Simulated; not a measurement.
The gradient vanishes at this geometry of Se2H2 (point group C2v).

```xyz
4

Se     0.0000     0.0000    -0.1106
Se     0.0000     0.0000     2.1859
H      1.1508     0.0000    -1.0376
H     -1.1508     0.0000    -1.0376
```
Charge 0, spin multiplicity 1.

### Question
A frequency calculation with PBE/def2-TZVP, restricted as run follows. What does it show?

### Answer
First-order saddle, 930i cm⁻¹. Vibrational wavenumbers (cm⁻¹): 930i, 280, 430, 1027, 2297, 2316. The lowest imaginary mode moves mainly H4, H3. Stepping along it and relaxing lowers the energy by 122.9 kJ/mol: the network is kept, and the end is three-dimensional, 3 bonds (1 Se with 1 neighbour, 1 Se with 3 neighbours), SMILES [Se-][SeH2+] (that point against this one: H–Se 1.52 against 1.48 Å; sorted bond angles differing by up to 22°), and the point group is then Cs (minimum). Another start of this set ends 106.0 kJ/mol lower than the final point ([SeH][SeH]; C2).
